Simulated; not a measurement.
Excited configurations of the protactinium ion Pa+: one electron is placed in a higher orbital outside [Rn] 5f2 6d1. The ground configuration is [Rn] 5f2 7s2. Method: Dirac Kohn-Sham, BLYP, spin-unpolarised, spherical densities, finite nucleus; open shells fill j = l - 1/2 first; Fermi nuclear charge, rms radius 5.6995 fm; computed with a radial shooting solver on a logarithmic mesh with Libxc functionals. Excitation = E - E(ground); binding = E(ion) - E, where the ion is the core of charge +2; n* = 2/sqrt(2 binding) in atomic units, and the quantum defect is n - n*.

outer orbital  excitation (eV)  binding (eV)     n*  quantum defect  eigenvalue (eV)
6f5/2                    9.298         3.452  3.970           2.030           -2.323
7s1/2                    0.960        11.791  2.148           4.852           -9.019
7p1/2                    4.118         8.632  2.511           4.489           -6.357
7d3/2                    8.226         4.524  3.468           3.532           -3.307
7f5/2                   10.326         2.424  4.738           2.262           -1.770

The Delta-SCF ionisation energy is 12.750 eV (NIST Atomic Spectra Database: 11.9 eV, semi-empirical). Self-interaction in the functional shifts the binding energies and quantum defects, so they are the method's values and not measured ones. Spin polarisation and multiplet splitting are left out, so open shells lie too high by an amount that depends on their filling.

Beside tabulated values, note that spin-unpolarised runs miss the spin-polarisation part of the exchange energy of open shells.

Run times: 7 timed runs behind this took 0.17 to 0.5 s of wall time each (median 0.19 s), on one thread (processor not recorded).
